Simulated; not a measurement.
Values are calculated unless marked as measured or tabulated.
Species: Np. Configuration: [Rn] 5f4 6d1 7s2 (the NIST ground configuration).

Level of theory: Dirac Kohn-Sham, Slater X-alpha with alpha = 0.932, spin-unpolarised, spherical densities, finite nucleus; open shells fill j = l - 1/2 first; Fermi nuclear charge, rms radius 5.7436 fm (a radial shooting solver on a logarithmic mesh with Libxc functionals).

Energy parts (eV):
part                   energy
total              -789701.34
kinetic             971320.41
electron-nucleus  -2038410.70
Hartree             295142.48
exchange            -17753.53

Orbitals (lengths in bohr, moments of r in powers of bohr; <r^-3> diverges for s and p1/2; r(90%) holds 90 % of the orbital's charge):
[
 {"orbital": "1s1/2", "occ.": "2", "eigenvalue (eV)": "-119081.1", "<r^4>": "1.846e-07", "r(90%)": "0.0249", "<r^-3>": "-", "small-component weight": "1.31e-01"},
 {"orbital": "2s1/2", "occ.": "2", "eigenvalue (eV)": "-22400.15", "<r^4>": "0.00002481", "r(90%)": "0.0879", "<r^-3>": "-", "small-component weight": "3.09e-02"},
 {"orbital": "2p1/2", "occ.": "2", "eigenvalue (eV)": "-21659.55", "<r^4>": "0.00001407", "r(90%)": "0.0760", "<r^-3>": "-", "small-component weight": "3.11e-02"},
 {"orbital": "2p3/2", "occ.": "4", "eigenvalue (eV)": "-17591.06", "<r^4>": "0.00002707", "r(90%)": "0.0897", "<r^-3>": "36990", "small-component weight": "2.62e-02"},
 {"orbital": "3s1/2", "occ.": "2", "eigenvalue (eV)": "-5696.088", "<r^4>": "0.0008785", "r(90%)": "0.213", "<r^-3>": "-", "small-component weight": "1.07e-02"},
 {"orbital": "3p1/2", "occ.": "2", "eigenvalue (eV)": "-5348.866", "<r^4>": "0.0007397", "r(90%)": "0.205", "<r^-3>": "-", "small-component weight": "1.06e-02"},
 {"orbital": "3p3/2", "occ.": "4", "eigenvalue (eV)": "-4406.413", "<r^4>": "0.001191", "r(90%)": "0.231", "<r^-3>": "9245", "small-component weight": "9.19e-03"},
 {"orbital": "3d3/2", "occ.": "4", "eigenvalue (eV)": "-3843.442", "<r^4>": "0.0007492", "r(90%)": "0.206", "<r^-3>": "1652", "small-component weight": "9.09e-03"},
 {"orbital": "3d5/2", "occ.": "6", "eigenvalue (eV)": "-3652.530", "<r^4>": "0.0008585", "r(90%)": "0.213", "<r^-3>": "1262", "small-component weight": "8.73e-03"},
 {"orbital": "4s1/2", "occ.": "2", "eigenvalue (eV)": "-1471.014", "<r^4>": "0.01762", "r(90%)": "0.449", "<r^-3>": "-", "small-component weight": "3.90e-03"},
 {"orbital": "4p1/2", "occ.": "2", "eigenvalue (eV)": "-1311.616", "<r^4>": "0.01779", "r(90%)": "0.451", "<r^-3>": "-", "small-component weight": "3.81e-03"},
 {"orbital": "4p3/2", "occ.": "4", "eigenvalue (eV)": "-1063.284", "<r^4>": "0.02737", "r(90%)": "0.502", "<r^-3>": "2466", "small-component weight": "3.25e-03"},
 {"orbital": "4d3/2", "occ.": "4", "eigenvalue (eV)": "-805.6206", "<r^4>": "0.02834", "r(90%)": "0.508", "<r^-3>": "415.2", "small-component weight": "3.04e-03"},
 {"orbital": "4d5/2", "occ.": "6", "eigenvalue (eV)": "-759.7996", "<r^4>": "0.03191", "r(90%)": "0.523", "<r^-3>": "308.5", "small-component weight": "2.90e-03"},
 {"orbital": "4f5/2", "occ.": "6", "eigenvalue (eV)": "-419.7746", "<r^4>": "0.03280", "r(90%)": "0.528", "<r^-3>": "77.20", "small-component weight": "2.57e-03"},
 {"orbital": "4f7/2", "occ.": "8", "eigenvalue (eV)": "-407.5929", "<r^4>": "0.03473", "r(90%)": "0.535", "<r^-3>": "72.13", "small-component weight": "2.51e-03"},
 {"orbital": "5s1/2", "occ.": "2", "eigenvalue (eV)": "-332.4331", "<r^4>": "0.3103", "r(90%)": "0.916", "<r^-3>": "-", "small-component weight": "1.28e-03"},
 {"orbital": "5p1/2", "occ.": "2", "eigenvalue (eV)": "-269.2269", "<r^4>": "0.3683", "r(90%)": "0.957", "<r^-3>": "-", "small-component weight": "1.19e-03"},
 {"orbital": "5p3/2", "occ.": "4", "eigenvalue (eV)": "-208.9734", "<r^4>": "0.5724", "r(90%)": "1.07", "<r^-3>": "595.7", "small-component weight": "9.88e-04"},
 {"orbital": "5d3/2", "occ.": "4", "eigenvalue (eV)": "-115.2173", "<r^4>": "0.9457", "r(90%)": "1.21", "<r^-3>": "83.65", "small-component weight": "7.94e-04"},
 {"orbital": "5d5/2", "occ.": "6", "eigenvalue (eV)": "-106.1538", "<r^4>": "1.078", "r(90%)": "1.25", "<r^-3>": "61.23", "small-component weight": "7.50e-04"},
 {"orbital": "6s1/2", "occ.": "2", "eigenvalue (eV)": "-52.3443", "<r^4>": "7.284", "r(90%)": "2.02", "<r^-3>": "-", "small-component weight": "3.17e-04"},
 {"orbital": "6p1/2", "occ.": "2", "eigenvalue (eV)": "-33.6266", "<r^4>": "11.71", "r(90%)": "2.27", "<r^-3>": "-", "small-component weight": "2.55e-04"},
 {"orbital": "6p3/2", "occ.": "4", "eigenvalue (eV)": "-23.5272", "<r^4>": "20.91", "r(90%)": "2.63", "<r^-3>": "95.17", "small-component weight": "1.93e-04"},
 {"orbital": "5f5/2", "occ.": "4", "eigenvalue (eV)": "-7.7362", "<r^4>": "9.830", "r(90%)": "2.10", "<r^-3>": "7.267", "small-component weight": "3.58e-04"},
 {"orbital": "5f7/2", "occ.": "0", "eigenvalue (eV)": "-6.6517", "<r^4>": "11.48", "r(90%)": "2.17", "<r^-3>": "6.596", "small-component weight": "3.41e-04"},
 {"orbital": "7s1/2", "occ.": "2", "eigenvalue (eV)": "-4.8409", "<r^4>": "417.9", "r(90%)": "5.58", "<r^-3>": "-", "small-component weight": "4.17e-05"},
 {"orbital": "6d3/2", "occ.": "1", "eigenvalue (eV)": "-3.5187", "<r^4>": "182.5", "r(90%)": "4.50", "<r^-3>": "5.995", "small-component weight": "7.62e-05"},
 {"orbital": "6d5/2", "occ.": "0", "eigenvalue (eV)": "-2.8991", "<r^4>": "240.5", "r(90%)": "4.82", "<r^-3>": "4.048", "small-component weight": "6.68e-05"}
]

The highest occupied level is 6d3/2 at -3.519 eV. The configuration is held as typed, so some empty levels lie below it. The density falls to 0.001 e/bohr^3 at r = 5.16 bohr. The electron density at the nucleus is 6.758e+06 e/bohr^3.

The calculation behind this took 0.3 s of wall time on one thread (processor not recorded).
